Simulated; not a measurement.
`C=C1N[SiH]1N` + HCl → `C=C1N[SiH]1Cl` + NH₃  (ligand exchange at the Si–N bond)

Isolated molecules relaxed with PBE0-D4/def2-TZVP; ΔE leaves out vibrations. CCSD(T)/CBS is the MP2 limit (def2-TZVPP, def2-QZVPP) plus CCSD(T) − MP2 in def2-TZVPP, frozen cores. This one scheme is used for every species. Functionals use def2-TZVPP. HSE06 is defined as in plane-wave codes. Each species was taken in one conformer, which may not be the lowest.

`C=C1N[SiH]1N`:

```xyz
11

C     0.662    0.062    2.105
C     0.407    0.192    0.808
N     1.183    0.218   -0.367
Si   -0.454    0.429   -0.764
N    -1.318   -0.737   -1.627
H    -0.147    0.075    2.823
H     1.673   -0.059    2.482
H     2.184    0.296   -0.454
H    -0.948    1.745   -1.220
H    -1.225   -1.727   -1.481
H    -2.016   -0.495   -2.307
```

HCl:

```xyz
2

Cl    0.128    0.235   -0.581
H    -0.128   -0.235    0.581
```

`C=C1N[SiH]1Cl`:

```xyz
9

C    -0.576   -1.068    1.241
C    -0.104   -0.199    0.360
N    -0.583    0.943   -0.310
Si    0.973    0.582   -0.856
Cl    1.271   -0.211   -2.707
H     0.045   -1.881    1.590
H    -1.586   -0.993    1.633
H    -1.519    1.309   -0.359
H     2.079    1.518   -0.593
```

NH₃:

Cartesian coordinates in Å:
```
N -0.218 0.040 -0.174
H -0.360 0.498 0.717
H -0.065 -0.943 0.018
H 0.644 0.404 -0.561
```

Task: Is it downhill or uphill in electronic energy at CCSD(T)/CBS, and by how much? (Estimate.)

Result: Computed: Downhill: ΔE = -29.1 kJ/mol.

Task: What do these levels give: BLYP-D4, HSE06-D4, revPBE, r2SCAN, r2SCANh, r2SCAN0? (Estimate.)

Result: The calculation gave: BLYP-D4 -30.8, HSE06-D4 -32.5, revPBE -37.3, r2SCAN -32.1, r2SCANh -31.4, r2SCAN0 -30.4 kJ/mol.

Task: What do rigid-rotor, harmonic-oscillator terms from PBE0-D4/def2-TZVP frequencies (298.15 K, 1 bar) make of the CCSD(T)/CBS value? (Best estimate.)

Result: the program gave: ΔZPE = +8.6 kJ/mol, ΔH = -21.1 kJ/mol, ΔS = 2 J/(mol·K), ΔG = -21.7 kJ/mol.

Largest T1 diagnostic among the species: 0.013.

From BLYP to BHLYP (50 % exact exchange), in def2-TZVPP and without D4, ΔE moves by +5.3 kJ/mol. Leaving LDA and LC-ωPBE aside and taking each functional with its dispersion term where it has one, the values, not all of them listed here, spread over 10.4 kJ/mol, from revPBE-D4 to CAM-B3LYP-D4. LDA lies +9.2 kJ/mol from PBE without D4.

Wall times of runs on species here (2 to 11 atoms): BLYP-D4/def2-TZVPP single point (4 runs), 0.2 to 2.3 s each on 2 to 4 threads; revPBE-D4/def2-TZVPP single point (4 runs), 0.2 to 2.1 s each on 2 to 4 threads; CAM-B3LYP-D4/def2-TZVPP single point (4 runs), 0.25 to 3.6 s each on 2 to 4 threads; CCSD(T)/def2-QZVPP single point (2 runs), 0.95 to 10 s each on 2 threads; PBE0-D4/def2-TZVP relaxation (4 runs), 0.65 to 42 s each on 2 to 4 threads; PBE0-D4/def2-TZVP vibrational analysis (4 runs), 1.5 s to 2.4 min each on 2 to 4 threads. They ran on AMD EPYC 7R13 or Arm Neoverse V2 (where recorded). Some hosts were shared, so the times are rough. The program was a development build.
